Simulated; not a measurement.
Saddle point of CH₁₀N₂Si, closed shell (CH₇NSi ([CH3][SiH2][NH2]) + NH₃ → SiN₂H₆ ([NH2][SiH2][NH2]) + CH₄; bonds formed: Si1–N7, C2–H6; bonds broken: Si1–C2, H6–N7), PBE0-D4/def2-TZVP structure:

```
14
angstrom
Si -0.0945 -0.1423 -0.7181
C 1.1388 -0.9419 0.9956
H -0.9620 -1.3149 -1.0437
H 1.1862 -0.4637 -1.4369
N -0.2849 1.3902 -1.4771
H -0.1079 -0.3333 1.1380
N -1.1640 0.3353 0.7891
H 2.0248 -0.3129 0.8964
H 1.3103 -1.8907 0.4838
H 1.0219 -1.1760 2.0650
H 0.2758 1.6303 -2.2773
H -1.0754 2.0001 -1.3557
H -2.0848 -0.0798 0.8444
H -1.1844 1.2994 1.0963
```

Energies are electronic, without zero-point energy. Barriers and step energies count from the start structure reached by relaxing down the imaginary mode; all methods use the PBE0-D4 structures, on which another method's saddle can fall below an end. Program: an electronic-structure code. Basis: def2-TZVPP, with def2-QZVPP for the basis limit. Cores are frozen in the correlated methods. B3LYP uses VWN-RPA correlation. Extrapolation: Hartree–Fock as exp(−7.88 √X), correlation as X^−2.97.

```json
{"method": "SPW92", "barrier (kcal/mol)": "?", "step energy (kcal/mol)": "-9.68"}
{"method": "PBE-D4", "barrier (kcal/mol)": "45.96", "step energy (kcal/mol)": "-10.08"}
{"method": "BLYP-D4", "barrier (kcal/mol)": "50.96", "step energy (kcal/mol)": "-11.87"}
{"method": "r2SCAN-D4", "barrier (kcal/mol)": "48.60", "step energy (kcal/mol)": "-12.07"}
{"method": "B97M-V", "barrier (kcal/mol)": "53.09", "step energy (kcal/mol)": "-12.23"}
{"method": "PBE0-D4", "barrier (kcal/mol)": "49.80", "step energy (kcal/mol)": "-10.79"}
{"method": "B3LYP-D4", "barrier (kcal/mol)": "53.71", "step energy (kcal/mol)": "-12.35"}
{"method": "r2SCAN0-D4", "barrier (kcal/mol)": "51.23", "step energy (kcal/mol)": "-12.26"}
{"method": "BHLYP-D4", "barrier (kcal/mol)": "58.38", "step energy (kcal/mol)": "-13.30"}
{"method": "CAM-B3LYP-D4", "barrier (kcal/mol)": "54.62", "step energy (kcal/mol)": "-12.83"}
{"method": "wB97X-V", "barrier (kcal/mol)": "?", "step energy (kcal/mol)": "-12.01"}
{"method": "wB97M-V", "barrier (kcal/mol)": "52.54", "step energy (kcal/mol)": "-11.97"}
{"method": "B2PLYP", "barrier (kcal/mol)": "55.07", "step energy (kcal/mol)": "-12.78"}
{"method": "PBE-QIDH", "barrier (kcal/mol)": "52.47", "step energy (kcal/mol)": "-11.82"}
{"method": "RPA on PBE", "barrier (kcal/mol)": "54.58", "step energy (kcal/mol)": "-11.58"}
{"method": "HF", "barrier (kcal/mol)": "72.01", "step energy (kcal/mol)": "-15.55"}
{"method": "MP2", "barrier (kcal/mol)": "?", "step energy (kcal/mol)": "-12.28"}
{"method": "CCSD", "barrier (kcal/mol)": "57.30", "step energy (kcal/mol)": "-12.39"}
{"method": "CCSD(T)", "barrier (kcal/mol)": "54.47", "step energy (kcal/mol)": "-11.87"}
```

(1) Fill in the withheld barriers. (To be estimated.)

T1 diagnostic: at most 0.011.

Answers

(1) By the calculation: SPW92 37.42; wB97X-V 54.02; MP2 52.33 kcal/mol. Each is the energy of the saddle less that of the start structure, by the same method.

For comparison, the barrier by CCSD(T) at an estimated basis limit (MP2 extrapolated from triple and quadruple zeta, plus CCSD(T) − MP2 in triple zeta) is 53.88 kcal/mol.

Labels in which every atom is bracketed show which atoms are joined, not bond orders.

For scale, one of the runs: CCSD(T)/def2-TZVPP, 275 basis functions, launched by `dft run in.yaml --threads 8 --pin off --events-out ev --progress --plain --max-ram 19148MiB`. Time: 29 s of wall clock on 8 CPU threads of an AMD EPYC 9R45; the host was shared. Peak host memory: 7.6 GiB.
